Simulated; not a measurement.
Question: The mean radii <r> (bohr) of the occupied orbitals of an atom or ion are listed with their occupations. Method: scalar-relativistic Kohn-Sham, SCAN, spin-unpolarised, spherical densities, finite nucleus; meta-GGA in the generalised Kohn-Sham scheme; Fermi nuclear charge, rms radius of each element as measured or else 0.836 A^(1/3) + 0.57 fm; computed with a radial shooting solver on a logarithmic mesh with Libxc functionals.

| orbital | occ. | <r> |
|---|---|---|
| 1s | 2 | 0.01256 |
| 2s | 2 | 0.05130 |
| 2p | 1 | 0.04796 |

Name the element and its charge.

Answer: Z = 97, berkelium, charge +92: Bk92+ in [He] 2s2 2p1. The 1s radius gives Z: for a bare nucleus <r> = (2 gamma + 1)/(2Z) with gamma = sqrt(1 - (Z/c)^2), 0.01244 bohr for Z = 97, and screening makes it slightly larger (0.01256 here). The occupations add up to 5, and the charge is Z minus that.

Cost: the run behind this took 0.06 s of wall time on one thread (processor not recorded).
